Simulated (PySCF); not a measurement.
**17O chemical shifts**

Theory: NMR shieldings at PBE0/pcSseg-1/GIAO, geometry from GFN2-xTB, in PySCF (no relativistic terms, no solvent, fast rotation and ring inversion assumed for equivalent nuclei, single conformer).

Shieldings were converted by a linear fit to measured shifts: 17O (scatter 10.7 ppm rms, 12.2 ppm with the 3 outliers that the fit left out vs liquid water, solution or neat liquid). Occasional misses reach two or three times the rms, and more in compound classes unlike the fitted ones.

Q: Give the 17O shifts of `CCO[C@@H]1O[Si@@H](F)O[SiH2]1`, `CN[Si@@H](N)O[SiH3]`, `C[Si@@H]1O[SiH2]C(=O)O1`, `CC(=O)O[Si@H]1[SiH2]C(F)=C1C`.

A: 
```csv
compound,environment,δ (ppm)
[CH3:1][CH2:2][O:3][C@@H:4]1[O:5][Si@@H:6]([F:7])[O:8][SiH2:9]1,"O5: oxygen bonded to C, Si, in a 5-membered ring",64.8
[CH3:1][CH2:2][O:3][C@@H:4]1[O:5][Si@@H:6]([F:7])[O:8][SiH2:9]1,O3: ether oxygen,60.3
[CH3:1][CH2:2][O:3][C@@H:4]1[O:5][Si@@H:6]([F:7])[O:8][SiH2:9]1,"O8: oxygen bonded to 2 Si, in a 5-membered ring",18.0
CN[Si@@H](N)O[SiH3],oxygen bonded to 2 Si,5.1
[CH3:1][Si@@H:2]1[O:3][SiH2:4][C:5](=[O:6])[O:7]1,O6: carbonyl oxygen,467.7
[CH3:1][Si@@H:2]1[O:3][SiH2:4][C:5](=[O:6])[O:7]1,"O7: oxygen bonded to C, Si, in a 5-membered ring",206.2
[CH3:1][Si@@H:2]1[O:3][SiH2:4][C:5](=[O:6])[O:7]1,"O3: oxygen bonded to 2 Si, in a 5-membered ring",10.9
[CH3:1][C:2](=[O:3])[O:4][Si@H:5]1[SiH2:6][C:7]([F:8])=[C:9]1[CH3:10],O3: carbonyl oxygen,384.1
[CH3:1][C:2](=[O:3])[O:4][Si@H:5]1[SiH2:6][C:7]([F:8])=[C:9]1[CH3:10],"O4: oxygen bonded to C, Si",161.4
```

Cost: 4 timed runs behind this (PBE0/pcSseg-1 NMR shielding; inputs of 13 to 19 atoms) needed 21 s to 1.9 min of wall time each, on one thread of Arm Neoverse N1 or Arm Neoverse V2. The hosts were shared with other jobs.
